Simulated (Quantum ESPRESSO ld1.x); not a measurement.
Task: The mean radii <r> (bohr) of the occupied orbitals of an atom or ion are listed with their occupations. All-electron calculation, scalar-relativistic Kohn-Sham, LDA (Slater exchange, Perdew-Zunger correlation), spin-polarised, spherical densities, point nucleus. Program: ld1.x of Quantum ESPRESSO 7.5.

| orbital | occ. | <r> |
|---|---|---|
| 1s up | 1 | 0.01456 |
| 1s down | 1 | 0.01456 |
| 2s up | 1 | 0.06119 |
| 2s down | 1 | 0.06119 |
| 2p up | 3 | 0.05641 |
| 2p down | 3 | 0.05641 |
| 3s up | 1 | 0.1579 |
| 3s down | 1 | 0.1579 |
| 3p up | 3 | 0.1612 |
| 3p down | 3 | 0.1612 |
| 3d up | 5 | 0.1463 |
| 3d down | 5 | 0.1463 |
| 4s up | 1 | 0.3440 |
| 4s down | 1 | 0.3440 |
| 4p up | 3 | 0.3690 |
| 4p down | 3 | 0.3689 |
| 4d up | 5 | 0.3844 |
| 4d down | 5 | 0.3844 |
| 4f up | 7 | 0.3876 |
| 4f down | 7 | 0.3875 |
| 5s up | 1 | 0.7303 |
| 5s down | 1 | 0.7301 |
| 5p up | 3 | 0.8241 |
| 5p down | 3 | 0.8232 |
| 5d up | 5 | 0.9898 |
| 5d down | 5 | 0.9848 |
| 6s up | 1 | 1.599 |
| 6s down | 1 | 1.590 |
| 6p up | 3 | 1.881 |

Name the element and its charge. Open shells, if any, are filled with parallel spins first.

Result: Z = 88, radium, charge +5: Ra5+ in [Hg] 6p3. The 1s radius gives Z: for a bare nucleus <r> = (2 gamma + 1)/(2Z) with gamma = sqrt(1 - (Z/c)^2), 0.01439 bohr for Z = 88, and screening makes it slightly larger (0.01456 here). The occupations add up to 83, and the charge is Z minus that.

Cost: the calculation behind this took 1 s of wall time on one thread (processor not recorded).
